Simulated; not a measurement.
Results of a calculation; reference values are marked as such.
All-electron atom: Bh5+ in [Rn] 5f14 6d2 (the NIST ground configuration).

Code: a radial shooting solver on a logarithmic mesh with Libxc functionals. Model: Dirac Kohn-Sham, LDA (Slater exchange, Perdew-Wang correlation), spin-unpolarised, spherical densities, point nucleus; open shells fill j = l - 1/2 first.

Energy parts (Ry):
total: -83719.5647
kinetic: 115641.8948
electron-nucleus: -227995.8715
Hartree: 29874.3355
exchange-correlation: -1239.9234

Orbitals (lengths in bohr, moments of r in powers of bohr; r(90%) holds 90 % of the orbital's charge):
orbital,occ.,eigenvalue (Ry),<r^4>,r(90%),<1/r>,<r^2>,small-component weight
1s1/2,2,-12502.04,8.201e-08,0.0201,169.6,0.0001636,1.85e-01
2s1/2,2,-2488.053,0.00001019,0.0704,44.57,0.002348,4.51e-02
2p1/2,2,-2407.883,5.518e-06,0.0600,44.27,0.001553,4.52e-02
2p3/2,4,-1789.656,0.00001447,0.0767,27.21,0.002706,3.52e-02
3s1/2,2,-660.1208,0.0003654,0.172,15.73,0.01543,1.57e-02
3p1/2,2,-624.2957,0.0003012,0.164,15.56,0.01363,1.57e-02
3p3/2,4,-476.3201,0.0006040,0.195,11.01,0.01963,1.27e-02
3d3/2,4,-424.2810,0.0003672,0.173,10.92,0.01444,1.26e-02
3d5/2,6,-397.6700,0.0004405,0.181,10.19,0.01598,1.20e-02
4s1/2,2,-186.0071,0.006962,0.356,6.701,0.06974,6.04e-03
4p1/2,2,-169.3235,0.006841,0.355,6.565,0.06834,5.93e-03
4p3/2,4,-127.9361,0.01254,0.413,5.010,0.09310,4.78e-03
4d3/2,4,-103.0129,0.01210,0.411,4.843,0.08916,4.56e-03
4d5/2,6,-96.04652,0.01407,0.426,4.582,0.09636,4.31e-03
4f5/2,6,-63.21407,0.01205,0.412,4.361,0.08413,3.96e-03
4f7/2,8,-61.20532,0.01293,0.419,4.264,0.08734,3.86e-03
5s1/2,2,-48.73651,0.1054,0.698,3.076,0.2751,2.22e-03
5p1/2,2,-41.59931,0.1184,0.720,2.953,0.2894,2.10e-03
5p3/2,4,-30.15356,0.2194,0.840,2.348,0.3936,1.64e-03
5d3/2,4,-20.07255,0.3088,0.917,2.137,0.4567,1.41e-03
5d5/2,6,-18.42348,0.3652,0.957,2.028,0.4962,1.31e-03
6s1/2,2,-11.24632,2.099,1.48,1.321,1.221,6.00e-04
6p1/2,2,-8.89049,2.965,1.61,1.202,1.436,5.09e-04
5f5/2,6,-6.86284,1.079,1.25,1.602,0.7833,8.63e-04
6p3/2,4,-6.75746,6.110,1.94,0.9567,2.064,3.55e-04
5f7/2,8,-6.55941,1.202,1.29,1.559,0.8247,8.25e-04
6d3/2,2,-4.10875,16.19,2.48,0.7428,3.294,2.17e-04
6d5/2,0,-3.91567,19.13,2.59,0.7069,3.590,1.99e-04

The highest occupied level is 6d3/2 at -55.902 eV. Summed over all electrons, <r^2> = 42.06 bohr^2, which gives a Langevin (diamagnetic) susceptibility term of -33.3 x 10^-6 cm^3/mol. For comparison, the ionisation energy in NIST's Atomic Spectra Database is 62.1 eV (semi-empirical). In exact Kohn-Sham theory the highest level is minus the ionisation energy, but local and semilocal functionals leave it too shallow, through self-interaction and a potential that decays too fast; potentials with the right tail come closer.

Beside tabulated values, note that spin-unpolarised runs miss the spin-polarisation part of the exchange energy of open shells.

The run behind this needed 0.29 s of wall time on one thread (processor not recorded).
